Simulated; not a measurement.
## Ligand exchange: AlH(CH3)(SH) + C3H4S → Al(CH3)(SH)2 + C3H4

Species: AlH(CH3)(SH), singlet; C3H4S (2-propyne-1-thiol) `C#CCS`, singlet; Al(CH3)(SH)2, singlet; C3H4 (propyne) `C#CC`, singlet. The partners trade H for SH: Al–H and C–SH bonds give way to Al–SH and C–H.

Shapes, held fixed at every level: PBE0-D4/def2-TZVP. Flexible molecules stand in one conformer, not always the lowest. Programs: an electronic-structure code. Electronic energies: no zero-point or thermal term.

Q: Estimate ΔE of this reaction.

A: The highest level, CCSD(T)/CBS estimate, gives ΔE = -183.6 kJ/mol; the levels span -188.5 to -179.3. The column of differences is taken from that level and isn't an error. No measured value is set beside it here. The CBS estimate extrapolates MP2 from def2-TZVPP and def2-QZVPP and adds CCSD(T) − MP2 in the triple-zeta set, cores frozen. Core time is wall time times threads, on shared x86 and Arm servers, and rough.

| level | kind | ΔE (kJ/mol) | less CCSD(T)/CBS estimate | core time (sum over the molecules) |
| --- | --- | --- | --- | --- |
| PBE-D4/def2-TZVPP | GGA | -179.9 | +3.7 | 24 s |
| r2SCAN-D4/def2-TZVPP | meta-GGA | -188.5 | -4.9 | 41 s |
| B3LYP-D4/def2-TZVPP | global hybrid | -180.4 | +3.2 | 42 s |
| wB97X-V/def2-TZVPP | range-separated hybrid | -179.3 | +4.3 | 69 s |
| CCSD(T)/def2-TZVPP | coupled cluster or CI | -181.7 | +1.9 | 4.5 min |
| CCSD/def2-TZVPP | coupled cluster or CI | -181.9 | +1.7 | – |
| CCSD(T)/CBS estimate | coupled cluster or CI | -183.6 | 0.0 | 13 min |

Time and hardware: 23 of the runs behind this (inputs of 7 to 9 atoms) needed 0.7 s to 2.6 min of wall time each (median 5.5 s), on 2 to 4 threads of AMD EPYC 7R13 or Arm Neoverse V1 (where recorded), plus one NVIDIA H100 GPU for 2 of the runs. Some hosts and some GPUs were shared, and the program was a development build.
